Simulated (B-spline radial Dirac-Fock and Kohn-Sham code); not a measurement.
Calculated with a radial B-spline solver, using Dirac-Fock orbitals of the configuration average with a finite nucleus.

Q: This computed X-ray form factor belongs to an atom or ion in its tabulated ground configuration. Which?

```
sin θ/λ (Å⁻¹)      f₀
         0.05  10.999
         0.09  10.998
         0.14  10.994
         0.23  10.984
         0.48  10.932
         1.27  10.547
         3.37   8.523
          4.3   7.524
         6.98   5.056
```

A: Es⁸⁸⁺, with 11 electrons in [Ne] 3s1. f₀ tends to the number of electrons as s goes to zero, which the first rows give only roughly, and the rate of fall reflects the nuclear charge, 99.

Q: This computed X-ray form factor belongs to an atom or ion in its tabulated ground configuration. Which?

| sin θ/λ (Å⁻¹) | f₀ |
| --- | --- |
| 0.1 | 29.528 |
| 0.3 | 26.293 |
| 0.7 | 17.449 |
| 1 | 12.292 |
| 1.2 | 9.843 |
| 3 | 3.831 |
| 3.5 | 3.055 |
| 4 | 2.440 |
| 6 | 1.329 |

A: Nb¹¹⁺, with 30 electrons in [Ar] 3d10 4s2. f₀ tends to the number of electrons as s goes to zero, which the first rows give only roughly, and the rate of fall reflects the nuclear charge, 41.

Q: This computed X-ray form factor belongs to an atom or ion in its tabulated ground configuration. Which?

```tsv
sin θ/λ (Å⁻¹)	f₀
0.2	43.285
0.25	42.892
0.35	41.870
0.4	41.251
0.8	34.540
1.2	27.060
1.6	21.156
1.8	19.003
6	4.905
```

A: Ac⁴⁵⁺, with 44 electrons in [Kr] 4d8. f₀ tends to the number of electrons as s goes to zero, which the first rows give only roughly, and the rate of fall reflects the nuclear charge, 89.

Q: This computed X-ray form factor belongs to an atom or ion in its tabulated ground configuration. Which?

```csv
sin θ/λ (Å⁻¹),f₀
0.08,20.936
0.18,20.680
0.22,20.525
0.43,19.271
0.53,18.458
1.01,13.713
1.56,9.134
2.4,5.964
3.69,3.965
```

A: In²⁸⁺, with 21 electrons in [Ar] 3d3. f₀ tends to the number of electrons as s goes to zero, which the first rows give only roughly, and the rate of fall reflects the nuclear charge, 49.

Q: This computed X-ray form factor belongs to an atom or ion in its tabulated ground configuration. Which?

```tsv
sin θ/λ (Å⁻¹)	f₀
0.35	31.521
0.45	28.818
0.6	24.874
0.7	22.560
1.6	11.021
2	8.146
2.5	6.126
3	5.149
5	2.851
```

A: I¹⁶⁺, with 37 electrons in [Kr] 4d1. f₀ tends to the number of electrons as s goes to zero, which the first rows give only roughly, and the rate of fall reflects the nuclear charge, 53.
